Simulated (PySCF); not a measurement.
Cl$_{2}$Te, triplet, geometry from GFN2-xTB (a higher spin typed on purpose: for a closed-shell molecule this is an excited state) (all electrons, no relativity).

Input for PySCF:
```python
from pyscf import gto, scf, dft

mol = gto.Mole()
mol.atom = '''
    Te   -0.068246   -0.051895    0.739223
    Cl    1.149156    1.355091   -1.200721
    Cl   -0.940405   -1.196353   -1.060433
'''
mol.basis = 'sto-3g'
mol.charge = 0
mol.spin = 2
mol.verbose = 3
mol.build()

mf = dft.UKS(mol)
mf.xc = 'b3lyp'
mf.kernel()
```

### Question
What is the computed Mulliken (on the basis functions themselves) charges in atom order (B3LYP/STO-3G run with PySCF)?

### Answer
Te1 0.47, Cl2 -0.26, Cl3 -0.21

### Question
Estimate the <S^2> that B3LYP/STO-3G returns for this input.

### Answer
2.004

### Question
Give the nuclear repulsion energy at the level B3LYP/STO-3G.

### Answer
423.3840 Eh

### Question
Give the total energy at the level B3LYP/STO-3G.

### Answer
-7459.5742 Eh

These values belong to the state on which the SCF converged, which isn't shown to be the lowest.
